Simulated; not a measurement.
Program: an electronic-structure code. Geometries: PBE0-D4/def2-TZVP. ΔE: electronic, gas phase. CCSD(T)/CBS is the MP2 limit (def2-TZVPP, def2-QZVPP) plus CCSD(T) − MP2 in def2-TZVPP, frozen cores. DFT in def2-TZVPP. B3LYP here is the variant with VWN-RPA as its local correlation; programs differ in this. One conformer a species, not always the lowest.

`OB(O)O[SiH3]` + `[OH][Al-]1([F])[O]C(C(F)(F)F)=CC(C(F)(F)F)=[O+]1` → `O[B-]1(O)OC(C(F)(F)F)=CC(C(F)(F)F)=[O+]1` + `[OH][Al]([F])[O][SiH3]`  (redistribution)

**Question.** Is it downhill or uphill in electronic energy at CCSD(T)/CBS, and by how much? (Estimate.)

**Answer.** The program gave: Uphill: ΔE = +146.8 kJ/mol.

**Question.** What do these levels give: BLYP-D4, B3LYP-D4, r2SCAN0-D4, r2SCAN, CAM-B3LYP, CCSD/def2-TZVPP? (Estimate.)

**Answer.** Computed: BLYP-D4 147.9, B3LYP-D4 153.6, r2SCAN0-D4 152.1, r2SCAN 147.8, CAM-B3LYP 152.2, CCSD/def2-TZVPP 147.4 kJ/mol.

Largest T1 diagnostic among the species: 0.015.

From PBE to PBE0 (25 % exact exchange), in def2-TZVPP and without D4, ΔE moves by +7.3 kJ/mol. At CCSD(T), def2-SVP lies +11.1 kJ/mol from the extrapolated value and def2-TZVPP −4.5 kJ/mol. In def2-TZVPP, CCSD(T) changes the Hartree–Fock value by −32.8 kJ/mol (the triples alone add −5.2 kJ/mol) and MP2 changes it by −37.2 kJ/mol.

Wall times of runs on species here (9 to 19 atoms): BLYP-D4/def2-TZVPP single point (4 runs), 1.4 to 2.2 s each on 4 to 11 threads, plus one NVIDIA H100 GPU for 2 of the runs; CCSD(T)/def2-TZVPP single point (4 runs), 84 s to 2.1 min each on 4 to 11 threads, plus one NVIDIA H100 GPU for 2 of the runs. They ran on various AMD EPYC and Arm Neoverse processors. The hosts were shared, and the program was a development build.
